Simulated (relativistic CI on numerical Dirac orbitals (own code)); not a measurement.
Ts¹⁰⁹⁺: computed level list

Computed by Dirac-Coulomb-Breit CI, KLI orbitals optimised for each configuration, model QED (radiative potential, 1s self-energy scaled to tabulated hydrogen-like ionisation energies up to Z = 110 and extrapolated), unscaled Slater integrals (own radial code, finite nucleus).

Configuration list (outside the closed core 1s2): 2s²2p⁴, 2s2p⁵, 2p⁶, 2s²2p³3s, 2s²2p³3p, 2s²2p³3d, 2p⁵3s, 2s2p⁴3s, 2s²2p³4s, 2p⁵3p, 2s²2p²3s², 2s²2p³4p, 2p⁵3d, 2s2p⁴3p, 2s²2p³4d, 2s²2p³4f. Levels of other configurations are missing.

The lowest level is 2s²2p⁴ ³P2, with 67 % of that term; Hund's rules for 2s²2p⁴ give ³P with J = 2, in agreement.

```tsv
No.	Configuration	Term	J	E (eV)	%	Next component (%)	jj configuration (%)
1	2s²2p⁴	³P	2	0.0	67	33 ¹D	2p3/2^2 (100)
2	2s²2p⁴	¹S	0	128.1	66	34 ³P	2p3/2^2 (100)
3	2s²2p⁴	³P	1	14355.4	100		2p1/2 2p3/2^3 (100)
4	2s²2p⁴	¹D	2	14361.4	67	33 ³P	2p1/2 2p3/2^3 (100)
5	2s2p⁵	³P°	2	15040.0	100		2s 2p3/2^3 (100)
6	2s2p⁵	¹P°	1	15219.7	66	34 ³P°	2s 2p3/2^3 (100)
7	2p³(2P°)3s	³P°	2	19983.2	50	23 ⁵S°	2p3/2 3s (100)
8	2p³(2P°)3s	¹P°	1	20002.5	33	28 ³D°	2p3/2 3s (100)
9	2p³(2P°)3p	³D	2	20193.6	26	22 ¹D	2p3/2 3p1/2 (100)
10	2p³(2P°)3p	³P	1	20197.6	33	19 ⁵P	2p3/2 3p1/2 (100)
11	2p³(2P°)3p	³D	3	24348.4	52	23 ⁵P	2p3/2 3p3/2 (100)
12	2p³(4S°)3p	³P	1	24351.6	34	29 ¹P	2p3/2 3p3/2 (100)
13	2p³(2P°)3p	³P	2	24409.1	46	22 ¹D	2p3/2 3p3/2 (100)
14	2p³(2D°)3p	³P	0	24465.0	67	33 ¹S	2p3/2 3p3/2 (100)
15	2p³(2P°)3d	³D°	2	24555.0	33	28 ³F°	2p3/2 3d3/2 (100)
16	2p³(2P°)3d	³F°	3	24564.3	27	24 ¹F°	2p3/2 3d3/2 (100)
17	2p³(2P°)3d	³D°	1	24576.8	37	27 ³P°	2p3/2 3d3/2 (100)
18	2p³(2P°)3d	³P°	0	24597.1	66	23 ⁵D°	2p3/2 3d3/2 (100)
19	2p³(2P°)3d	³F°	4	25304.9	53	23 ⁵D°	2p3/2 3d5/2 (100)
20	2p³(4S°)3d	³D°	2	25327.1	33	28 ³P°	2p3/2 3d5/2 (100)
21	2p³(2P°)3d	³D°	3	25348.6	49	20 ¹F°	2p3/2 3d5/2 (100)
22	2p³(2P°)3d	¹P°	1	25379.1	31	30 ³D°	2p3/2 3d5/2 (100)
23	2s²2p⁴	³P	0	28900.7	66	33 ¹S	2p3/2^4 (99)
24	2s2p⁵	³P°	0	29479.9	100		2s 2p1/2 2p3/2^4 (100)
25	2s2p⁵	³P°	1	29515.9	66	34 ¹P°	2s 2p1/2 2p3/2^4 (100)
26	2p⁶	¹S	0	30360.7	99		closed (99)
27	2p³(2P°)4s	³P°	2	31270.5	50	23 ⁵S°	2p3/2 4s (100)
28	2p³(2P°)4s	¹P°	1	31276.8	33	28 ³D°	2p3/2 4s (100)
29	2p³(2P°)4p	³D	2	31353.2	26	22 ¹D	2p3/2 4p1/2 (100)
30	2p³(2P°)4p	³P	1	31355.0	33	19 ⁵P	2p3/2 4p1/2 (100)
31	2p³(2P°)4p	³D	3	33047.8	52	23 ⁵P	2p3/2 4p3/2 (100)
32	2p³(4S°)4p	³P	1	33049.1	34	29 ¹P	2p3/2 4p3/2 (100)
33	2p³(2P°)4p	³P	2	33066.0	47	22 ¹D	2p3/2 4p3/2 (100)
34	2p³(2D°)4p	³P	0	33088.1	67	33 ¹S	2p3/2 4p3/2 (100)
35	2p³(2P°)4d	³D°	2	33125.3	33	28 ³F°	2p3/2 4d3/2 (100)
36	2p³(2P°)4d	³F°	3	33128.6	27	24 ¹F°	2p3/2 4d3/2 (100)
37	2p³(2P°)4d	³D°	1	33133.0	37	27 ³P°	2p3/2 4d3/2 (100)
38	2p³(2P°)4d	³P°	0	33140.8	66	23 ⁵D°	2p3/2 4d3/2 (100)
39	2p³(2P°)4d	³F°	4	33448.7	53	23 ⁵D°	2p3/2 4d5/2 (100)
40	2p³(4S°)4d	³D°	2	33456.7	33	28 ³P°	2p3/2 4d5/2 (100)
41	2p³(2P°)4d	³D°	3	33464.6	49	20 ¹F°	2p3/2 4d5/2 (100)
42	2p³(2P°)4d	¹P°	1	33476.6	31	29 ³D°	2p3/2 4d5/2 (100)
43	2p³(2P°)4f	³F	3	33483.4	33	31 ³G	2p3/2 4f5/2 (100)
44	2p³(2P°)4f	³G	4	33486.1	27	25 ¹G	2p3/2 4f5/2 (100)
45	2p³(2P°)4f	³F	2	33487.8	44	21 ³D	2p3/2 4f5/2 (100)
```

Energies count from the lowest computed level; ° marks odd parity. Percentages are summed over parent terms; the parents shown are those of the largest component, closed shells are left out there. Filled j subshells are mostly left out of the jj labels.

The mean weight of the leading LS term, summed over parents, in these 45 levels is 50 %, and that of the leading jj configuration (from the same eigenvectors) 100 %, so jj coupling describes them better and the LS labels are nominal.

At this charge energies of transitions that change n are usually good to better than 1 %, and those within a shell (Δn = 0) to a few per cent.

LS names give the leading component of a level, which can be under half, so a name can repeat, a term be missing and a line seem to break the LS rules.

Timing: the calculation behind this took 2 s of wall time on one thread (processor not recorded).
